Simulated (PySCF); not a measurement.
**First-order multiplets**

Cartesian coordinates in Å; atom numbers follow the order of the lines, from 1:
```xyz
16

Cu    0.019    0.032   -1.831
N    -0.012   -0.016    0.104
C    -0.553    0.992    0.803
C    -0.588    1.000    2.192
C    -0.038   -0.076    2.883
C     0.525   -1.123    2.157
C     0.517   -1.053    0.769
H    -0.973    1.816    0.222
H    -1.042    1.842    2.717
H    -0.050   -0.101    3.975
H     0.967   -1.987    2.654
H     0.948   -1.852    0.160
C     0.055    0.103   -3.769
F    -1.018   -0.482   -4.370
F     1.134   -0.502   -4.336
F     0.074    1.372   -4.264
```

PySCF calculation with spin–spin couplings from PBE/pcJ-1 (pcSseg-1 on Cu) (spin–dipole term only in couplings to heteroatoms), geometry from PBE0-D3(BJ)/def2-SVP and shieldings: GIAO B3LYP/pcSseg-1 (pcSseg-2 on Cu); one averaged value for each set of equivalent atoms, no relativistic terms, a single conformation, no solvent.

δ = σ(ref) − σ, references computed at the same level: TMS for 13C, 1H.

Spectrometer: 500 MHz for 1H. First-order analysis; couplings under 1 Hz (under 4 Hz in carbon signals) are ignored, and nearly equal couplings are merged; the smaller ones broaden or split the lines further.

Question: What pattern does C5 show in the proton-coupled 13C spectrum?

Answer: A doublet of triplets at δ 146.0: 159.1 Hz to H10 (1 × 1H, 1 bond away), 6.5 Hz to H8/H12 (2 × 1H, 3 bonds away). Lines in Hz from the centre (relative intensity): +86.0 (1), +79.5 (2), +73.0 (1), -73.0 (1), -79.5 (2), -86.0 (1). The outer lines are 172.1 Hz apart, the sum of the couplings kept, or 1.369 ppm at this field.

Question: What pattern does H10 show (1H)?

Answer: A triplet of triplets at δ 7.87: 8.0 Hz to H9/H11 (2 × 1H, 3 bonds away), 1.7 Hz to H8/H12 (2 × 1H, 4 bonds away). Lines in Hz from the centre (relative intensity): +9.7 (1), +8.0 (2), +6.3 (1), +1.7 (2), +0.0 (4), -1.7 (2), -6.3 (1), -8.0 (2), -9.7 (1). The outer lines are 19.4 Hz apart, the sum of the couplings kept, or 0.039 ppm at this field.

Wall time of the runs with 16 atoms in the input: B3LYP/pcSseg-1 Cu:pcSseg-2 NMR shielding, 29 s; PBE/pcJ-1 Cu:pcSseg-1 indirect spin-spin coupling, 59 s. They ran on 2 threads of AMD EPYC 9R45. Each time covers all that its run computed. The hosts were shared with other jobs.
